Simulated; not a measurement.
Total energies of GeMe(OiPr)3 (C₁₀H₂₄GeO₃) from the program at PBE-D4/def2-TZVP, gas phase (1 Eh = 27.2114 eV = 2625.5 kJ/mol). The reference geometry is relaxed at r2SCAN-D4/def2-SVP.

Cartesian coordinates in Å:
```
Ge -0.6166 -0.7339 0.5723
C -2.1311 -1.4455 1.5290
H -3.0025 -1.5353 0.8649
H -2.3838 -0.7950 2.3784
H -1.8670 -2.4412 1.9124
O 0.6374 -0.4171 1.7820
C 2.0011 -0.1953 1.3988
C 2.8655 -0.5960 2.5814
C 2.2055 1.2566 0.9886
H 2.2417 -0.8506 0.5378
H 2.6164 0.0249 3.4571
H 3.9345 -0.4652 2.3507
H 2.6886 -1.6492 2.8454
H 1.5478 1.5182 0.1451
H 1.9638 1.9256 1.8310
H 3.2496 1.4379 0.6865
O -1.0172 0.7176 -0.3905
C -1.9604 1.6801 0.0831
C -2.3585 2.5345 -1.1077
C -1.3737 2.5047 1.2220
H -2.8667 1.1556 0.4571
H -1.4731 3.0563 -1.5047
H -3.1112 3.2861 -0.8228
H -2.7732 1.9052 -1.9093
H -1.0476 1.8603 2.0545
H -0.4920 3.0634 0.8692
H -2.1123 3.2250 1.6089
O 0.0881 -1.8452 -0.6099
C -0.0133 -1.6594 -2.0282
C 0.0923 -3.0374 -2.6589
C 1.0699 -0.7058 -2.5112
H -1.0001 -1.2181 -2.2742
H 1.0630 -3.4923 -2.4036
H 0.0094 -2.9772 -3.7555
H -0.7036 -3.6966 -2.2805
H 0.9407 0.2825 -2.0450
H 2.0658 -1.1000 -2.2495
H 1.0226 -0.5782 -3.6050
```

| state | geometry | energy (Eh) |
| --- | --- | --- |
| charge 0 singlet | reference | -2697.43725 |
| charge 1 doublet | reference | -2697.12879 |
| charge 1 doublet | relaxed at r2SCAN-D4/def2-SVP | -2697.13659 |
| free Ge atom (triplet) | – | -2076.60177 |
| free C atom (triplet) | – | -37.79597 |
| free H atom (doublet) | – | -0.49962 |
| free O atom (triplet) | – | -75.00967 |

Single mean-field runs in def2-TZVP are fitted with def2-universal-jkfit.

Problem. Work out the vertical ionisation energy to the doublet.

Solution. E(charge 1 doublet) − E(charge 0 singlet) = -2697.12879 − (-2697.43725) = 0.30846 Eh = 8.39 eV. For comparison, −ε of the highest occupied level is 6.05 eV at this level, 2.34 eV less.

Problem. How much does the charge 1 doublet relax, and what is the adiabatic ionisation energy?

Solution. Relaxation: -2697.12879 − (-2697.13659) = 0.00780 Eh = 0.21 eV. Adiabatic ionisation energy: 0.30066 Eh = 8.18 eV, without zero-point energy. 

Problem. What is the binding energy per atom against free atoms?

Solution. Atoms: 1 × (-2076.60177) + 10 × (-37.79597) + 24 × (-0.49962) + 3 × (-75.00967) = -2691.58136 Eh. Binding: -2691.58136 − (-2697.43725) = 5.85589 Eh = 159.35 eV, or 4.19 eV for each of 38 atoms (no zero-point energy, no counterpoise term).

At PBE-D4/def2-TZVP the gap within one spin of the charge 1 doublet nearly closes, so an electron or hole may be smeared out by delocalisation error.

Run times: 3 timed runs behind this (PBE-D4/def2-TZVP single point; inputs of 38 atoms) took 3.8 to 7 s of wall time each, on one NVIDIA H100 GPU, with 2 threads of AMD EPYC 7R13. Launch command: `dft run in.yaml --threads 2 --pin off --events-out ev --progress --plain --max-ram 22528MiB --backend cuda --devices 0, --max-vram 18GiB`. The hosts and some GPUs were shared with other jobs. The program was a development build.
